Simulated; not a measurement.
Values are calculated unless marked as measured or tabulated.
All-electron atom: Mo IV in [Kr] 4d2 5s1 (not the ground configuration).

Level of theory: scalar-relativistic Kohn-Sham, BLYP, spin-polarised, spherical densities, point nucleus; open shells are filled with parallel spins first (spin-orbit coupling, left out, can overturn this in heavy ions) (a radial shooting solver on a logarithmic mesh with Libxc functionals).

Energy parts (eV):
| part | energy |
|---|---|
| total | -110128.696 |
| kinetic | 113562.630 |
| electron-nucleus | -263961.597 |
| Hartree | 43613.455 |
| exchange-correlation | -3343.185 |

Orbitals (lengths in bohr, moments of r in powers of bohr; r(90%) holds 90 % of the orbital's charge):
orbital  occ.  eigenvalue (eV)  r(90%)
1s up       1        -19864.02  0.0630
1s down     1        -19863.98  0.0630
2s up       1        -2838.388   0.237
2s down     1        -2838.077   0.237
2p up       3        -2541.742   0.218
2p down     3        -2541.502   0.218
3s up       1        -514.0664   0.634
3s down     1        -513.8656   0.634
3p up       3        -416.9190   0.651
3p down     3        -416.6968   0.651
3d up       5        -258.8700   0.664
3d down     5        -258.5540   0.663
4s up       1        -101.1744    1.58
4s down     1         -99.5460    1.58
4p up       3         -74.6695    1.77
4p down     3         -72.9206    1.76
4d up       2         -36.8947    2.40
4d down     0         -35.0264    2.41
5s up       1         -29.1767    3.71
5s down     0         -27.7397    3.77

The highest occupied level is 5s up at -29.177 eV. The configuration is held as typed, so some empty levels lie below it. Summed over all electrons, <r^2> = 29.82 bohr^2, which gives a Langevin (diamagnetic) susceptibility term of -23.6 x 10^-6 cm^3/mol. Spin moment in Bohr magnetons: 3.

Timing: the calculation behind this took 0.19 s on one thread (processor not recorded).
